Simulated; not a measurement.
Values are calculated unless marked as measured or tabulated.
Species: Sm IV. Configuration: [Xe] 4f5.

Code: a radial shooting solver on a logarithmic mesh with Libxc functionals. Model: scalar-relativistic Kohn-Sham, r2SCAN, spin-polarised, spherical densities, finite nucleus; open shells are filled with parallel spins first (spin-orbit coupling, left out, can overturn this in heavy ions); meta-GGA in the generalised Kohn-Sham scheme; Fermi nuclear charge, rms radius 5.0819 fm.

Energy parts (eV):
total: -283716.64
kinetic: 303262.65
electron-nucleus: -688856.23
Hartree: 108272.93
exchange-correlation: -6395.99

Orbitals (lengths in bohr, moments of r in powers of bohr; <r^-3> diverges for s and p1/2):
orbital  occ.  eigenvalue (eV)  <r^-3>
1s up       1        -46775.55       -
1s down     1        -46775.54       -
2s up       1        -7690.236       -
2s down     1        -7690.255       -
2p up       3        -6859.963   10170
2p down     3        -6859.968   10170
3s up       1        -1718.375       -
3s down     1        -1716.216       -
3p up       3        -1457.422    2108
3p down     3        -1455.259    2113
3d up       5        -1103.962   284.9
3d down     5        -1102.270   285.6
4s up       1        -372.3349       -
4s down     1        -366.8249       -
4p up       3        -286.0166   461.8
4p down     3        -280.4498   461.6
4d up       5        -164.4066   52.27
4d down     5        -158.7673   52.18
4f up       5         -33.9380   6.875
4f down     0         -28.8078   6.594
5s up       1         -73.4207       -
5s down     1         -70.6392       -
5p up       3         -51.5293   69.09
5p down     3         -49.5148   63.96

The highest occupied level is 4f up at -33.938 eV. The density falls to 0.001 e/bohr^3 at r = 3.29 bohr. The spin density at the nucleus is 4.68 e/bohr^3 (1s 0.01, 2s -0.26, 3s -11.96, 4s 0.48, 5s 16.41). For comparison, the ionisation energy in NIST's Atomic Spectra Database is 41.6 eV (semi-empirical). In exact Kohn-Sham theory the highest level is minus the ionisation energy, but local and semilocal functionals leave it too shallow, through self-interaction and a potential that decays too fast; potentials with the right tail come closer. Spin moment in Bohr magnetons: 5. The electron density at the nucleus is 5.565e+05 e/bohr^3 (large components only). Summed over all electrons, <r^2> = 36.13 bohr^2, which gives a Langevin (diamagnetic) susceptibility term of -28.6 x 10^-6 cm^3/mol.

Time and hardware: the run behind this needed 0.28 s (wall time) on one thread (processor not recorded).
